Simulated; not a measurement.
Reaction (formal exchange of groups at the Si–Ge bond): `F[SiH2][GeH2][SiH3]` + `CC=S` → `CC([SiH3])=S` + `F[SiH2][GeH3]`

Calculated with an electronic-structure code (gas phase, PBE0-D4/def2-TZVP geometries, no zero-point term in ΔE). CCSD(T)/CBS adds triple-zeta CCSD(T) − MP2 to the extrapolated MP2 energy (def2 sets, frozen cores). DFT in def2-TZVPP. B3LYP here is the variant with VWN-RPA as its local correlation; programs differ in this. For Ge outer-core shells are correlated without core-valence functions, which leaves a few kJ/mol of doubt a bond. Scalar relativity is left out up to krypton. One conformer a species, not always the lowest.

Is it downhill or uphill in electronic energy at CCSD(T)/CBS, and by how much? (Best estimate.)

The calculation gave: Uphill: ΔE = +0.32 eV.

What do these levels give: r2SCAN-D4, ωB97M-V, B2PLYP, PBE, r2SCAN, B3LYP, MP2/def2-TZVPP, SCS-MP2/def2-TZVPP, MP2/def2-QZVPP, HF/CBS(def2), MP2/CBS(def2), CCSD/CBS(def2)? (Estimate.)

The program gave: r2SCAN-D4 0.34, ωB97M-V 0.30, B2PLYP 0.31, PBE 0.38, r2SCAN 0.34, B3LYP 0.34, MP2/def2-TZVPP 0.28, SCS-MP2/def2-TZVPP 0.27, MP2/def2-QZVPP 0.27, HF/CBS(def2) 0.30, MP2/CBS(def2) 0.28, CCSD/CBS(def2) 0.33 eV.

Largest T1 diagnostic among the species: 0.016.

Wall times of runs on species here (7 to 11 atoms): PBE0-D4/def2-TZVPP single point (4 runs), 1 to 7 s each; PBE0-D4/def2-TZVP vibrational analysis (3 runs), 28 s to 3.8 min each. They ran on 2 to 4 threads of various Arm Neoverse and Intel Xeon processors (where recorded). Some hosts were shared with other jobs. The program was a development build.
